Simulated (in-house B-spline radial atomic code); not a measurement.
The outermost shell (largest non-relativistic mean radius) with and without relativity; Dirac values are averaged over j. Computed with a B-spline radial code for spherical atoms: non-relativistic Hartree-Fock and Dirac-Hartree-Fock, averages of the configuration (point nuclei without relativity, finite nuclei with it).

For ions that NIST doesn't list, the configuration is carried over from the isoelectronic series.

| ion | configuration | outermost shell | radius non-relativistic (bohr) | radius Dirac (bohr) | radius change (%) | level non-relativistic (eV) | level Dirac (eV) | spin-orbit splitting (eV) |
| --- | --- | --- | --- | --- | --- | --- | --- | --- |
| Ne5+ | [He] 2s2 2p1 | 2s | 0.73824 | 0.73706 | -0.15891 | -172.631 | -172.88 | - |
| Ni5+ | [Ar] 3d5 | 3d | 0.78861 | 0.79094 | 0.29525 | -106.153 | -105.62 | 0.31868 |
| Ga5+ | [Ar] 3d8 | 3d | 0.70185 | 0.704 | 0.30642 | -116.994 | -116.32 | 0.56971 |
| Se5+ | [Ar] 3d10 4s1 | 4s | 1.5887 | 1.5659 | -1.4372 | -79.700 | -80.874 | - |
| Pd5+ | [Kr] 4d5 | ? | ? | ? | ? | ? | ? | ? |
| Cd5+ | [Kr] 4d7 | 4d | 1.1056 | 1.1119 | 0.56978 | -90.505 | -89.549 | 0.90408 |
| Ba5+ | [Kr] 4d10 5s2 5p3 | ? | ? | ? | ? | ? | ? | ? |
| W5+ | [Xe] 4f14 5d1 | 5d | 1.5763 | 1.5952 | 1.201 | -64.809 | -63.349 | 1.0204 |
| Pb5+ | [Xe] 4f14 5d9 | 5d | 1.2094 | 1.2197 | 0.85753 | -88.409 | -86.417 | 2.9744 |
| Fr5+ | [Xe] 4f14 5d10 6s2 6p2 | 6p | 2.0351 | 1.9606 | -3.6604 | -61.873 | -63.783 | 6.4688 |
| No5+ | [Rn] 5f11 | ? | ? | ? | ? | ? | ? | ? |
| Sg5+ | [Rn] 5f14 6d1 | 6d | 1.7789 | 1.8187 | 2.238 | -59.908 | -57.357 | 1.8444 |
| Cn5+ | [Rn] 5f14 6d5 7s2 | 7s | 2.4167 | 1.9974 | -17.353 | -53.482 | -66.077 | - |

Fill in the row of Pd5+.

outermost shell: 4d; radius non-relativistic (bohr): 1.1966; radius Dirac (bohr): 1.2038; radius change (%): 0.60659; level non-relativistic (eV): -83.288; level Dirac (eV): -82.426; spin-orbit splitting (eV): 0.66331.

Fill in the row of Ba5+.

outermost shell: 5p; radius non-relativistic (bohr): 1.7648; radius Dirac (bohr): 1.742; radius change (%): -1.2924; level non-relativistic (eV): -71.340; level Dirac (eV): -72.024; spin-orbit splitting (eV): 2.6739.

Fill in the row of No5+.

outermost shell: 6p; radius non-relativistic (bohr): 1.5188; radius Dirac (bohr): 1.412; radius change (%): -7.0363; level non-relativistic (eV): -87.250; level Dirac (eV): -94.936; spin-orbit splitting (eV): 21.964.

Cost: 26 timed runs behind this needed 0.03 to 2.1 s of wall time each (median 0.39 s), on one thread (processor not recorded).
